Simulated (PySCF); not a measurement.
# How the electrostatic solvation energy scales with the dielectric constant

System: ethylmethylammonium (C3H10N, SMILES CC[NH2+]C), charge +1, singlet, geometry from GFN2-xTB. Level: PySCF with PBE/6-31G*. Sums are taken with unrounded values, so a last digit can differ.

IEF-PCM at a fixed geometry gives E(solvent) - E(gas) = -57.44 kcal/mol in dichloromethane (ε = 8.93). Other solvents: tetrahydrofuran (ε = 7.4257), toluene (ε = 2.3741).

Problem. Estimate the other solvents by scaling with f(ε) = 1 - 1/ε (Born, for a charge).

Solution. f = 0.8880 for dichloromethane; each estimate is -57.44 × f(ε)/0.8880.
| solvent | f(ε) | estimate (kcal/mol) | IEF-PCM run (kcal/mol) |
|---|---|---|---|
| tetrahydrofuran | 0.8653 | -55.98 | -55.91 |
| toluene | 0.5788 | -37.44 | -36.94 |
A sphere with this energy has the Born radius q²f/(2|ΔE|) = 2.57 Å. Cavity and dispersion terms are in neither column.
